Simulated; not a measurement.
Born–Oppenheimer molecular dynamics of BClFH$_{3}$OS (8 atoms, charge 0, multiplicity 1). It starts at the highest image of a converged band, a first-order saddle point between two minima.

Method: RHF/def2-SVP.

```
ensemble                      : NVE (velocity Verlet)
time step                     : 0.5 fs
steps asked                   : 200
starting velocities drawn for : 300 K
seed                          : 7060
```

First frame:

```xyz
8
Properties=species:S:1:pos:R:3
B -0.053 0.350 0.115
Cl -0.390 -0.501 2.297
F 1.158 -0.081 -0.166
O -1.152 0.051 -0.581
H -1.194 -0.841 -0.897
S -0.137 2.158 0.892
H 1.167 2.296 1.155
H -0.399 1.197 2.026
```

Q: What does the run give?

A: All steps were run.

```json
{"steps done": "200", "time covered": "100 fs", "mean temperature over the second half": "1800 K", "spread of the potential energy over the second half": "21.9 meV per atom", "mean potential energy of the second half above the start": "-145.6 meV per atom"}
```

The conserved energy stayed within 0.84 meV per atom of its start (net change -0.83 meV per atom), so the integration is sound. The kinetic energy rose, since the run started high on the potential surface and went downhill. It ends in pieces (BFH2OS + ClH), so much of that is their flight and rotation, not heat. A run of 0.1 ps of so small a system gives no equilibrium averages. The orbitals stay closed-shell, which can raise the energy where a bond breaks towards radicals; this wasn't checked here.

Q: What happens to the structure?

A: Between its relaxed ends the band would form B1–S6, Cl2–H8 and break B1–Cl2, S6–H8. These pairs go: B1–S6 1.97 → 1.81 Å, Cl2–H8 1.72 → 1.25 Å, B1–Cl2 2.37 → 4.28 Å, S6–H8 1.51 → 6.23 Å. In the last frame they stand as after the step (other bonds may differ from the relaxed reactants and products). It ends as BFH2OS + ClH. Pairs count as bonded within 1.25 times the sum of covalent radii (0.12 Å more for H–H). The details hang on the random start.

Q: How do temperature and energy run in time?

A: 
| time (fs) | T (K) | potential energy less start (eV) | conserved less start (meV/atom) |
| --- | --- | --- | --- |
| 0 | 300 | 0.000 | 0.00 |
| 5 | 205 | 0.075 | 0.07 |
| 10 | 529 | -0.177 | 0.02 |
| 15 | 629 | -0.256 | -0.11 |
| 20 | 771 | -0.364 | 0.18 |
| 25 | 1157 | -0.663 | 0.21 |
| 30 | 1129 | -0.642 | 0.16 |
| 35 | 1530 | -0.960 | -0.76 |
| 40 | 1397 | -0.852 | -0.12 |
| 45 | 1893 | -1.241 | -0.64 |
| 50 | 2048 | -1.360 | -0.57 |
| 55 | 1988 | -1.311 | -0.21 |
| 60 | 1881 | -1.232 | -0.77 |
| 65 | 1499 | -0.929 | 0.15 |
| 70 | 1686 | -1.074 | 0.08 |
| 75 | 1666 | -1.058 | 0.22 |
| 80 | 1694 | -1.076 | 0.63 |
| 85 | 1471 | -0.906 | 0.25 |
| 90 | 1710 | -1.096 | -0.31 |
| 95 | 1742 | -1.118 | 0.05 |
| 100 | 2267 | -1.532 | -0.83 |

The run took 3.6 min on 1 thread of Intel(R) Xeon(R) 6975P-C (Granite Rapids), on a shared host, peak memory 0.19 GiB.
